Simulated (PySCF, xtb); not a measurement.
In(F)2(Me)(SH2) (CH₅F₂InS), SMILES S.[CH3][In]([F])[F] (of its parts, which are bonded in the computed structure), neutral, multiplicity 1.

Harmonic wavenumbers (cm⁻¹) from GFN2-xTB (xtb) at its own minimum, in rising order: 10, 49, 63, 87, 102, 129, 139, 169, 306, 324, 428, 446, 465, 687, 693, 1104, 1171, 1395, 1401, 2404, 2415, 3020, 3043, 3054.

Q: What does PBE-D3(BJ)/def2-SVP (PySCF) give at its own minimum? (The exact figures need the calculation; the answer reports its results.)

A: 14, 22, 73, 104, 146, 166, 176, 380, 480, 484, 522, 572, 573, 718, 730, 1132, 1171, 1379, 1381, 2441, 2444, 3003, 3126, 3131. Paired by order, the mean absolute difference is 59 cm⁻¹ and the zero-point energies are 33.0 and 34.8 kcal/mol.
